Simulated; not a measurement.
One start relaxed at several levels (unnamed code in def2-TZVP; correlated levels with the program's default frozen cores; the program runs unrestricted): [BeCl]+, multiplicity 3.

```xyz
2

Be    -0.4836    -0.4899    -0.4750
Cl     0.4836     0.4899     0.4750
```
Charge +1, spin multiplicity 3.

CCSD(T) started from a stationary point reached with PBE0/def2-TZVP. Bonds are judged by distance (1.2 times the sum of covalent radii, 1.32 for bridging hydrogen, 1.5 where pieces are held stiffly; atoms across a flat four-ring of two O, N, S or halogen bridges, and doubly bridged s-block atoms, are not joined).

The multiplicity alone is fixed; the levels may sit in different spatial states.

| level | first stationary point | lowering from it (kcal/mol) | final structure | point group | Be–Cl bonds (Å) | lowest mode (cm⁻¹) | rough cost (core-s, shared machine) |
|---|---|---|---|---|---|---|---|
| PBE | minimum | 0.0 | same bonds | C∞v | 2.164 | 404 | 10 |
| r2SCAN | minimum | 0.0 | same bonds | C∞v | 2.155 | 406 | 20 |
| B3LYP (VWN5) | minimum | 0.0 | same bonds | C∞v | 2.161 | 399 | 10 |
| PBE0 | minimum | 0.0 | same bonds | C∞v | 2.146 | 416 | 20 |
| CCSD(T) | minimum | 0.0 | same bonds | C∞v | 2.147 | 423 | 100 (from a pre-relaxed start) |

PBE: At this level the state lies 76.6 kcal/mol above the end found at multiplicity 1.
PBE, B3LYP (VWN5), PBE0: At the end point <S²> = 2.00.
r2SCAN: At this level the state lies 76.2 kcal/mol above the end found at multiplicity 1.
r2SCAN: At the end point <S²> = 2.01.
B3LYP (VWN5): At this level the state lies 74.7 kcal/mol above the end found at multiplicity 1.
PBE0: At this level the state lies 75.0 kcal/mol above the end found at multiplicity 1.
CCSD(T): At this level the state lies 73.8 kcal/mol above the end found at multiplicity 1.
CCSD(T): At the end point <S²> of the reference = 2.01.
CCSD(T): Frozen core orbitals: 5, fewer than the noble-gas cores hold.
